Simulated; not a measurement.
Coupled-cluster diagnostics for MoO2(CH2SiH3)2 (C₂H₁₀MoO₂Si₂).

Geometry of the singlet (PBE-D4/def2-SVP):

```xyz
17

Mo    0.252    0.338   -0.256
O     1.935    0.475   -0.076
O    -0.320    1.488   -1.367
C    -0.650    0.699    1.602
Si   -0.406    2.415    2.379
H    -1.741    0.523    1.451
H    -0.250   -0.075    2.298
H     1.059    2.679    2.581
H    -0.991    3.466    1.479
H    -1.100    2.481    3.716
C    -0.187   -1.577   -0.987
Si    0.723   -2.140   -2.557
H     0.062   -2.281   -0.158
H    -1.286   -1.603   -1.169
H     0.490   -1.155   -3.667
H     2.194   -2.244   -2.274
H     0.215   -3.490   -2.995
```

In the def2 sets Mo takes a core potential; there is no spin–orbit coupling. Correlated methods freeze 14 core orbitals; core or outer-core shells of Mo are correlated, in sets that lack core-valence functions.

(1) Estimate the CCSD(T) correlation energy, the shares of MP2 and (T), T1 and the reference's ⟨S²⟩ for: charge 0, singlet, own geometry in def2-SVP; and the rough time on 4 threads of Arm Neoverse V2 on a shared host.

Results:

(1) 
```csv
state,basis,correlation (eV),MP2 share (%),(T) share (%),T1,⟨S²⟩ (pure),wall time
"charge 0, singlet, own geometry",def2-SVP,-38.277,96.3,5.0,0.023,0.00 (0.00),2.1 min
```
Customary marks for T1 are 0.02 (closed shells), 0.045 (open shells) and about 0.05 (3d metals). T1 exceeds 0.02 in 1 of 1 rows and 0.045 in 0; the higher it lies, the less the single-reference result can be trusted.
